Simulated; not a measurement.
C2H4ClI, closed shell: at the end structure of a reaction step.

The input file, in.yaml:

```yaml
crystal:
  periodic: [false, false, false]
  atoms:
    - {symbol: I, position_ang: [-2.846993, 1.531394, -0.152649]}
    - {symbol: C, position_ang: [0.348485, -0.961388, -0.188960]}
    - {symbol: H, position_ang: [-0.018435, -1.749395, 0.457491]}
    - {symbol: H, position_ang: [0.172998, -1.044445, -1.254338]}
    - {symbol: C, position_ang: [1.008180, 0.057653, 0.337016]}
    - {symbol: Cl, position_ang: [1.632150, 1.360183, -0.590297]}
    - {symbol: H, position_ang: [1.203282, 0.158819, 1.397317]}
    - {symbol: H, position_ang: [-1.499668, 0.647080, -0.005579]}
basis:
  gaussian: {orbitals: def2-TZVPP}
hamiltonian: {xc: pbe0, dispersion: d4}
output: {orbitals: {seedname: orbitals}}
```

Launched with

```bash
dft run in.yaml --threads 4 --pin off --events-out ev --progress --plain --max-ram 9574MiB
```

Output of the program:

```
Functional definition: PBE0
  name "PBE0"
  cite "Adamo & Barone, J. Chem. Phys. 110, 6158 (1999) doi:10.1063/1.478522"
  cite "Perdew, Burke & Ernzerhof, Phys. Rev. Lett. 77, 3865 (1996) doi:10.1103/PhysRevLett.77.3865"
  parent pbe
  parameter a = 0.25
  parameter kappa = 0.804
  parameter beta = 0.06672455060314922
  exchange = (1 - a)*pbe_x(kappa = kappa, mu = beta*pi^2/3) + a*exact_x
  correlation = pbe_c(beta = beta)
1339 factors; their error is unknown
mean field evaluation 1: about -22751.1236 eV, gradient 4.8e1 eV
mean field evaluation 2: about -22746.9694 eV, gradient 6.0e1 eV
mean field evaluation 4: about -22756.6259 eV, gradient 3.0e0 eV
mean field evaluation 8: about -22756.6445 eV, gradient 9.1e-2 eV
mean field evaluation 16: about -22756.9610 eV, gradient 3.3e-4 eV
mean field -22756.96096115 eV, -836.3028901000 hartree, gradient 4.9e-5 eV, S^2 0.000000; 0 other end points of the search recorded, 0 dependent functions left out
reference -22756.96098981 eV, -836.3028911534 hartree; 29, 29 occupied and 181, 181 virtual orbitals, 1339 factors
Total energy: -22757.10166627 eV, -836.3080609178 hartree
```

The run took about 1.2 s on 4 CPU threads of an Intel Xeon 6975P-C (shared host).
